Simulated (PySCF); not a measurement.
Intended: Cl₂F₂Si, singlet, at a GFN2-xTB geometry, WB97X/6-31G, TDA (PySCF).

Here is a job for PySCF.
```python
from pyscf import gto, scf, dft, tdscf

mol = gto.Mole()
mol.atom = '''
    F    -0.113740   -1.277460    1.216380
    Si   -0.034609   -0.249884   -0.001454
    F    -0.235804   -1.246317   -1.231061
    Cl   -1.557966    1.001020    0.090440
    Cl    1.771521    0.540885   -0.081471
'''
mol.basis = '6-31g'
mol.charge = 0
mol.spin = 0
mol.verbose = 3
mol.build()

mf = dft.RKS(mol)
mf.xc = 'wb97x'
mf.kernel()
td = mf.TDA()
td.nstates = 5
td.analyze()
td.kernel()
```

Output, abridged:

```
converged SCF energy = -1409.49758658048
Traceback (most recent call last):
  File "input.py", line 22, in <module>
  File "site-packages/pyscf/tdscf/rhf.py", line 416, in analyze
TypeError: unsupported operand type(s) for *: 'NoneType' and 'float'
```

Q: What went wrong, and how is it mended?

A: td.analyze() was called ahead of td.kernel(). The run stops with an error: `TypeError: unsupported operand type(s) for *: 'NoneType' and 'float'`. Mend: kernel first.
```diff
 td.nstates = 5
+td.kernel()
 td.analyze()
-td.kernel()
```
The mended run converges to -1409.49759 Eh.
